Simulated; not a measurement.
Input and output for trans-[MnF2(acac)2]- (C10H14F2MnO4⁻).

```yaml
crystal:
  periodic: [false, false, false]
  atoms:
    - {symbol: C, position_ang: [2.707929, 0.884307, 0.242260]}
    - {symbol: C, position_ang: [4.061589, 0.420610, -0.280498]}
    - {symbol: C, position_ang: [2.230644, 2.162617, -0.143234]}
    - {symbol: C, position_ang: [0.965828, 2.681844, 0.234441]}
    - {symbol: C, position_ang: [0.546816, 4.045160, -0.301069]}
    - {symbol: C, position_ang: [-2.708592, -0.884334, 0.245708]}
    - {symbol: C, position_ang: [-4.062554, -0.422648, -0.277915]}
    - {symbol: C, position_ang: [-2.230595, -2.163051, -0.137360]}
    - {symbol: C, position_ang: [-0.965132, -2.680574, 0.240758]}
    - {symbol: C, position_ang: [-0.545535, -4.045052, -0.291460]}
    - {symbol: F, position_ang: [-0.000417, 0.004177, 2.840484]}
    - {symbol: F, position_ang: [-0.000446, -0.000529, -0.738545]}
    - {symbol: Mn, position_ang: [-0.000292, 0.001734, 1.066753]}
    - {symbol: O, position_ang: [2.094242, 0.055381, 0.982771]}
    - {symbol: O, position_ang: [0.116957, 2.099773, 0.976651]}
    - {symbol: O, position_ang: [-2.094925, -0.052918, 0.983332]}
    - {symbol: O, position_ang: [-0.116596, -2.096395, 0.981723]}
    - {symbol: H, position_ang: [4.648814, 1.230671, -0.757418]}
    - {symbol: H, position_ang: [4.645594, -0.026312, 0.549986]}
    - {symbol: H, position_ang: [3.895525, -0.387543, -1.024968]}
    - {symbol: H, position_ang: [2.867900, 2.777254, -0.795960]}
    - {symbol: H, position_ang: [1.380877, 4.610028, -0.763813]}
    - {symbol: H, position_ang: [0.097875, 4.642653, 0.518803]}
    - {symbol: H, position_ang: [-0.249940, 3.896703, -1.061884]}
    - {symbol: H, position_ang: [-4.648039, -1.233396, -0.755524]}
    - {symbol: H, position_ang: [-4.647827, 0.022812, 0.552380]}
    - {symbol: H, position_ang: [-3.897433, 0.386212, -1.021681]}
    - {symbol: H, position_ang: [-2.867783, -2.779394, -0.788447]}
    - {symbol: H, position_ang: [-1.379962, -4.612610, -0.750462]}
    - {symbol: H, position_ang: [-0.093594, -4.639470, 0.529044]}
    - {symbol: H, position_ang: [0.249050, -3.897685, -1.054877]}
basis:
  gaussian: {orbitals: cc-pVDZ, final_grid: {core_spheres: 20, valence_spheres: 16, degree: 47}}
total_charge: -1
magnetization: {spin_polarized: true, initial_magnetization: 6}
hamiltonian: {xc: {name: r2SCAN0}}
output: {forces: true}
```

```sh
$ dft run in.yaml --threads 2 --pin off --events-out ev --progress --plain --max-ram 22528MiB --backend cuda --devices 0, --max-vram 18GiB
```

Output, abridged:

```
Functional definition: r2SCAN0
3142 factors; integrals over basis functions are off by at most 9.9e-4 eV
mean field evaluation 1: about -55515.6132 eV, gradient 5.7e1 eV
mean field evaluation 2: about -55446.0890 eV, gradient 1.7e2 eV
mean field evaluation 4: about -55522.0128 eV, gradient 4.4e1 eV
mean field evaluation 8: about -55529.3128 eV, gradient 5.2e0 eV
mean field evaluation 16: about -55529.4341 eV, gradient 1.7e0 eV
mean field evaluation 32: about -55530.6876 eV, gradient 2.4e-5 eV
mean field -55530.68755204 eV, -2040.7151274855 hartree, gradient 5.4e-6 eV, S^2 12.043499; 3 other end points of the search recorded, 0 dependent functions left out
reference -55530.68757944 eV, -2040.7151284925 hartree; 78, 72 occupied and 259, 265 virtual orbitals, 3142 factors
Total energy: -55530.68757944 eV, -2040.7151284925 hartree
Atom 0 at     2.707929     0.884307     0.242260 Å, force     2.297236    -0.443516    -0.669205 eV/Å
Atom 1 at     4.061589     0.420610    -0.280498 Å, force    -0.297464     0.047620     0.110266 eV/Å
Atom 2 at     2.230644     2.162617    -0.143234 Å, force    -0.340582    -0.270808    -0.035722 eV/Å
Atom 3 at     0.965828     2.681844     0.234441 Å, force    -0.310856     2.299491    -0.688830 eV/Å
Atom 4 at     0.546816     4.045160    -0.301069 Å, force     0.033035    -0.292772     0.101740 eV/Å
Atom 5 at    -2.708592    -0.884334     0.245708 Å, force     0.321602     0.156951     0.155678 eV/Å
Atom 6 at    -4.062554    -0.422648    -0.277915 Å, force    -0.077285     0.037628     0.027892 eV/Å
Atom 7 at    -2.230595    -2.163051    -0.137360 Å, force     0.039113     0.045489     0.061279 eV/Å
Atom 8 at    -0.965132    -2.680574     0.240758 Å, force     0.162789     0.299853     0.187137 eV/Å
Atom 9 at    -0.545535    -4.045052    -0.291460 Å, force     0.043447    -0.081576     0.014046 eV/Å
Atom 10 at    -0.000417     0.004177     2.840484 Å, force     0.027609     0.022998     0.030636 eV/Å
Atom 11 at    -0.000446    -0.000529    -0.738545 Å, force     0.041482     0.040211     0.056220 eV/Å
Atom 12 at    -0.000292     0.001734     1.066753 Å, force    -0.111312    -0.110253    -0.045036 eV/Å
Atom 13 at     2.094242     0.055381     0.982771 Å, force    -0.821149    -0.338041     0.387468 eV/Å
Atom 14 at     0.116957     2.099773     0.976651 Å, force    -0.381151    -0.809192     0.387352 eV/Å
Atom 15 at    -2.094925    -0.052918     0.983332 Å, force    -0.312803    -0.599191    -0.545194 eV/Å
Atom 16 at    -0.116596    -2.096395     0.981723 Å, force    -0.610753    -0.296169    -0.561292 eV/Å
Atom 17 at     4.648814     1.230671    -0.757418 Å, force    -0.174409    -0.294257     0.165189 eV/Å
Atom 18 at     4.645594    -0.026312     0.549986 Å, force    -0.116785     0.165227    -0.287993 eV/Å
Atom 19 at     3.895525    -0.387543    -1.024968 Å, force     0.172174     0.204260     0.164122 eV/Å
Atom 20 at     2.867900     2.777254    -0.795960 Å, force    -0.213117    -0.204718     0.262673 eV/Å
Atom 21 at     1.380877     4.610028    -0.763813 Å, force    -0.305992    -0.165982     0.161225 eV/Å
Atom 22 at     0.097875     4.642653     0.518803 Å, force     0.174540    -0.130148    -0.289929 eV/Å
Atom 23 at    -0.249940     3.896703    -1.061884 Å, force     0.208447     0.171732     0.174148 eV/Å
Atom 24 at    -4.648039    -1.233396    -0.755524 Å, force     0.261058     0.303175     0.201865 eV/Å
Atom 25 at    -4.647827     0.022812     0.552380 Å, force     0.257831    -0.197164    -0.308624 eV/Å
Atom 26 at    -3.897433     0.386212    -1.021681 Å, force    -0.009636    -0.340082     0.303802 eV/Å
Atom 27 at    -2.867783    -2.779394    -0.788447 Å, force     0.266043     0.257084     0.273129 eV/Å
Atom 28 at    -1.379962    -4.612610    -0.750462 Å, force     0.322389     0.259700     0.197804 eV/Å
Atom 29 at    -0.093594    -4.639470     0.529044 Å, force    -0.204426     0.268930    -0.312448 eV/Å
Atom 30 at     0.249050    -3.897685    -1.054877 Å, force    -0.341073    -0.006479     0.320603 eV/Å
Dipole moment:     0.037606     0.036323    -0.976826 e Å
```

Hardware: 2 threads of AMD EPYC 7R13 on a shared host and a share (18 GiB) of an NVIDIA H100 80GB HBM3. Wall time 32 s, peak host memory 1.4 GiB.

The highest occupied level of an anion often lies above zero with these methods, and sets without diffuse functions describe the outer electron poorly.

The dipole of an ion depends on the origin.
